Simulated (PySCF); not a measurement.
Isomers of C5H15NSi2 and their computed core-level spectra.

Level of theory: delta-SCF UKS SCAN, pcX-2 on the ionised atom, pcseg-1 elsewhere, spin-free X2C in PySCF 2.14.0. Geometries: PBE0-D3(BJ)/def2-SVP; isolated species, one conformer each.

Line lists (1s up to Mg, 2p3/2 beyond; areas count atoms within a level, one atom standing for each set equivalent by bonding):
1. C 1s: 289.73 (area 1), 289.78 (area 1), 290.25 (area 1), 290.33 (area 1), 291.39 (area 1) eV; N 1s: 404.09 eV; Si 2p3/2: 105.65 (area 1), 105.90 (area 1) eV
2. C 1s: 290.07 (area 2), 290.34 (area 1), 290.55 (area 1), 291.29 (area 1) eV; N 1s: 403.53 eV; Si 2p3/2: 106.39 eV
3. C 1s: 289.46 (area 1), 289.97 (area 1), 290.28 (area 1), 290.62 (area 1), 290.69 (area 1) eV; N 1s: 403.73 eV; Si 2p3/2: 106.40 (area 1), 106.52 (area 1) eV
4. C 1s: 289.72 (area 1), 289.83 (area 1), 290.48 (area 1), 291.30 (area 2) eV; N 1s: 403.98 eV; Si 2p3/2: 105.80 (area 1), 105.86 (area 1) eV

Structures:
A. `CCCN1[SiH2]CC[SiH2]1`
B. `CN(C)[Si@H]1CCC[SiH2]1`
C. `N([Si@@H]1CC[C@H](C)[SiH2]1)C`
D. `CC/C=C/[SiH2]N[SiH2]C`

Question: Which list belongs to which compound?

Answer: 
- 1 = C: another candidate has the same counts of sites, so positions decide. C 1s: 289.73 sp3 carbon bound to silicon, 289.78 sp3 carbon bound to silicon, 290.25 ring CH2 carbon, 290.33 methyl carbon, 291.39 N-methyl carbon; N 1s: 404.09 silicon-bound nitrogen; Si 2p3/2: 105.65 SiH2 silicon, 105.90 SiH silicon.
- 2 = A: no other candidate has these counts of sites. C 1s: 290.07 sp3 carbon bound to silicon (×2), 290.34 chain CH2 carbon, 290.55 methyl carbon, 291.29 sp3 carbon bound to nitrogen; N 1s: 403.53 nitrogen bridging silicon atoms; Si 2p3/2: 106.39 SiH2 silicon (×2).
- 3 = D: another candidate has the same counts of sites, so positions decide. C 1s: 289.46 alkene CH carbon, 289.97 Si-methyl carbon, 290.28 alkene CH carbon, 290.62 methyl carbon, 290.69 allylic carbon; N 1s: 403.73 nitrogen bridging silicon atoms; Si 2p3/2: 106.40 SiH2 silicon, 106.52 SiH2 silicon.
- 4 = B: no other candidate has these counts of sites. C 1s: 289.72 sp3 carbon bound to silicon, 289.83 sp3 carbon bound to silicon, 290.48 ring CH2 carbon, 291.30 N-methyl carbon (×2); N 1s: 403.98 silicon-bound nitrogen; Si 2p3/2: 105.80 SiH2 silicon, 105.86 SiH silicon.

For 2p shells one spin-free hole was relaxed; a mean-field spin–orbit operator and the ground-state splitting of the three 2p orbitals were then diagonalised within the shell. The shell's mean is (2 × 2p3/2 + 2p1/2)/3, and the degeneracies 2j + 1 give areas of 2:1.

Run times: 4 timed runs behind this (inputs of 23 atoms) needed 2.1 to 6.9 min of wall time each, on one thread of Arm Neoverse N1 or Arm Neoverse V1. The hosts were shared, so the times are rough.
